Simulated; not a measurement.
Values are calculated unless marked as measured or tabulated.
Rf I, 104 electrons, occupied as [Rn] 5f14 6d1.5 7s2 7p0.5 (fractional occupations, a model configuration). Level of theory: Dirac Kohn-Sham, PBE, spin-unpolarised, spherical densities, point nucleus; open shells are shared between the two j in proportion to 2j + 1 (a radial shooting solver on a logarithmic mesh with Libxc functionals).

Normalised radial functions P(r) = r R(r) (large component), r in bohr:

```
   r/bohr * 7p3/2 (the largest magnitude, 0.46, reaches the edge; | marks zero)
 0.001328                             *
 0.001858                             *
   0.0026                             *
 0.003638                             *
 0.005091                             *
 0.007124                             |*
  0.00997                             |*
  0.01395                             | *
  0.01952                             | *
  0.02732                             | *
  0.03823                             | *
  0.05349                             *
  0.07485                           * |
   0.1039                          *  |
   0.1454                             *
   0.2035                             |   *
   0.2847                             |  *
   0.3984                         *   |
   0.5575                       *     |
   0.7802                             | *
    1.092                             |          *
    1.528                             |       *
    2.138                       *     |
    2.992         *                   |
    4.186  *                          |
    5.858     *                       |
    8.197              *              |
    11.47                       *     |
    16.05                           * |
```

7p3/2: eigenvalue -1.384 eV, 5 radial nodes at r = 0.0534, 0.149, 0.333, 0.723, 1.88 bohr, <r> = 5.59 bohr, 90 % of the charge inside 8.60 bohr.

Time and hardware: the run behind this took 0.27 s on one thread (processor not recorded).
